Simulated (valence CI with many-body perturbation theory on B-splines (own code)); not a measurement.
**Level structure of Lr89+**

Level of theory: valence CI with perturbative core correlation (CI+MBPT): four valence electrons over a frozen Dirac-Fock core [Ne], a basis of 11 s, 11 p, 9 d, 7 f, 5 g, 2 h, 1 i functions for each j, with the one-electron correlation potential Σ1 (screened to all orders), the two-electron term Σ2, the three-electron term Σ3, Breit, model QED; selected single and double excitations, second order for the rest (own B-spline code, finite nucleus).

No measured spectrum was set against this ion. As an estimate, large intervals hold to a few tenths of a per cent, small ones and those within an open d or f shell to about a per cent.

Levels 1 to 45 of 77, with energies above the lowest level, (3s^2 3p1/2^2) J=0. "Leading %" is the weight of the configuration and term that name the level; weights of strongly mixed levels are sums over their largest components and can fall short. In the jj column 3d3/2^4 stands for four electrons in 3d with j = 3/2. Lifetimes count E1, E2, E3, M1 and M2 decay at the calculated energies, and are blank where another channel may lead or the interval is too uncertain; long ones can be off by a factor of two.

```tsv
No.	Configuration	Term	J	E (eV)	Leading %	Second component	Lifetime	Leading jj
1	3s²3p²	³P	0	0.0	67	33 % 3s²3p² ¹S		3s^2 3p1/2^2 (100 %)
2	3s²3p²	³P	1	1865.9	100		27.5 ps	3s^2 3p1/2 3p3/2 (100 %)
3	3s²3p²	¹D	2	1878.3	66	34 % 3s²3p² ³P	313 ps	3s^2 3p1/2 3p3/2 (100 %)
4	3s3p³	³P°	2	2163.5	48	23 % 3s3p³ ⁵S°	13.6 ps	3s 3p1/2^2 3p3/2 (96 %)
5	3s3p³	¹P°	1	2195.5	22	20 % 3s3p³ ³D°	118 fs	3s 3p1/2^2 3p3/2 (69 %)
6	3s²3p3d	³F°	2	2201.1	73	19 % 3s²3p3d ¹D°	35.0 ps	3s^2 3p1/2 3d3/2 (97 %)
7	3s²3p3d	³D°	1	2283.8	35	22 % 3s²3p3d ¹P°	8.12 fs	3s^2 3p1/2 3d3/2 (69 %)
8	3s3p²3d	³D	1	2506.5	48	33 % 3s3p²3d ⁵F	7.29 ps	3s 3p1/2^2 3d3/2 (100 %)
9	3s3p²3d	³D	2	2518.8	30	15 % 3s3p²3d ³F	7.02 ps	3s 3p1/2^2 3d3/2 (100 %)
10	3s²3p3d	³P°	2	2604.3	48	35 % 3s²3p3d ³D°	494 fs	3s^2 3p1/2 3d5/2 (99 %)
11	3s²3p3d	³F°	3	2608.5	46	31 % 3s²3p3d ¹F°	604 fs	3s^2 3p1/2 3d5/2 (100 %)
12	3s3p²3d	³D	3	2903.0	39	16 % 3s3p²3d ⁵D	587 fs	3s 3p1/2^2 3d5/2 (100 %)
13	3s3p²3d	³D	2	2925.9	26	23 % 3s3p²3d ³F	554 fs	3s 3p1/2^2 3d5/2 (100 %)
14	3s²3p²	³P	2	3758.1	66	34 % 3s²3p² ¹D	6.63 ps	3s^2 3p3/2^2 (99 %)
15	3s²3p²	¹S	0	3789.0	66	32 % 3s²3p² ³P	8.32 ps	3s^2 3p3/2^2 (99 %)
16	3s3p³	³D°	2	4010.2	50	44 % 3s3p³ ⁵S°	88.8 fs	3s 3p1/2 3p3/2^2 (94 %)
17	3s3p³	³D°	3	4040.8	95		130 fs	3s 3p1/2 3p3/2^2 (95 %)
18	3s3p³	³P°	0	4051.5	76	23 % 3s²3p3d ³P°	93.6 fs	3s 3p1/2 3p3/2^2 (76 %)
19	3s3p³	¹D°	2	4069.7	44	21 % 3s²3p3d ³D°	43.6 fs	3s 3p1/2 3p3/2^2 (58 %)
20	3s3p³	³P°	1	4075.1	22	20 % 3s²3p3d ³P°	65.5 fs	3s 3p1/2 3p3/2^2 (66 %)
21	3s3p³	³P°	1	4099.8	35	26 % 3s3p³ ³S°	12.6 fs	3s 3p1/2 3p3/2^2 (99 %)
22	3s²3p3d	³F°	3	4126.5	49	38 % 3s²3p3d ¹F°	19.2 fs	3s^2 3p3/2 3d3/2 (95 %)
23	3s²3p3d	³P°	0	4145.6	76	24 % 3s3p³ ³P°	11.6 fs	3s^2 3p3/2 3d3/2 (76 %)
24	3s²3p3d	³P°	1	4146.0	35	26 % 3s²3p3d ³D°	8.82 fs	3s^2 3p3/2 3d3/2 (66 %)
25	3s3p³	¹D°	2	4149.3	33	29 % 3s²3p3d ³D°	7.32 fs	3s^2 3p3/2 3d3/2 (52 %)
26	3s3p²3d	⁵F	2	4329.2	36	16 % 3s3p²3d ³F	486 fs	3s 3p1/2 3p3/2 3d3/2 (89 %)
27	3s3p²3d	⁵D	0	4336.4	77	14 % 3s3p²3d ³P	2.32 ps	3s 3p1/2 3p3/2 3d3/2 (97 %)
28	3s3p²3d	⁵D	1	4339.4	47	24 % 3s3p²3d ⁵F	635 fs	3s 3p1/2 3p3/2 3d3/2 (100 %)
29	3s3p²3d	⁵F	3	4348.3	39	36 % 3s3p²3d ³F	552 fs	3s 3p1/2 3p3/2 3d3/2 (99 %)
30	3s3p²3d	³G	4	4375.2	33	23 % 3s3p²3d ¹G	5.36 ps	3s 3p1/2 3p3/2 3d3/2 (99 %)
31	3p⁴	³P	2	4377.3	32	16 % 3p⁴ ¹D	60.5 fs	3s 3p1/2 3p3/2 3d3/2 (49 %)
32	3s3p²3d	³F	2	4393.3	48	12 % 3s²3d² ³F	40.6 fs	3s 3p1/2 3p3/2 3d3/2 (82 %)
33	3p⁴	¹S	0	4402.0	36	19 % 3p⁴ ³P	53.0 fs	3p1/2^2 3p3/2^2 (54 %)
34	3s3p²3d	³D	3	4409.6	26	22 % 3s3p²3d ¹F	16.9 fs	3s 3p1/2 3p3/2 3d3/2 (99 %)
35	3s3p²3d	³P	1	4417.9	24	16 % 3s3p²3d ⁵P	15.9 fs	3s 3p1/2 3p3/2 3d3/2 (99 %)
36	3s3p²3d	³G	3	4420.9	30	18 % 3s3p²3d ³F	15.9 fs	3s 3p1/2 3p3/2 3d3/2 (99 %)
37	3s3p²3d	³D	1	4422.9	44	16 % 3s3p²3d ⁵P	14.7 fs	3s 3p1/2 3p3/2 3d3/2 (100 %)
38	3s3p²3d	³D	2	4430.3	17	12 % 3p⁴ ³P	10.6 fs	3s 3p1/2 3p3/2 3d3/2 (80 %)
39	3s²3d²	³F	2	4461.4	22	20 % 3s3p²3d ³F	8.12 fs	3s 3p1/2 3p3/2 3d3/2 (49 %)
40	3s²3p3d	³F°	4	4461.8	99		16.9 ps	3s^2 3p3/2 3d5/2 (99 %)
41	3s3p²3d	³D	1	4469.0	36	27 % 3s3p²3d ¹P	7.79 fs	3s 3p1/2 3p3/2 3d3/2 (99 %)
42	3s²3d²	³P	0	4474.4	25	23 % 3p⁴ ¹S	9.93 fs	3s^2 3d3/2^2 (38 %)
43	3s²3p3d	¹D°	2	4478.6	44	43 % 3s²3p3d ³P°	678 fs	3s^2 3p3/2 3d5/2 (99 %)
44	3s²3p3d	³D°	3	4506.7	68	30 % 3s²3p3d ¹F°	297 fs	3s^2 3p3/2 3d5/2 (98 %)
45	3s²3d²	³F	2	4521.0	33	16 % 3s3p²3d ³F	5.40 fs	3s 3p1/2 3p3/2 3d3/2 (48 %)
```

The ionisation energy to 3s²3p ²P°1/2 of the next ion comes out as 15349 eV (NIST: 15300 ± 300 eV (theoretical)). All 77 levels together are meant to be complete up to 4969.5 eV.

Time and hardware: the calculation behind this took 2.9 min of wall time on one thread of Arm Neoverse V2. The host was shared, so the time is rough.
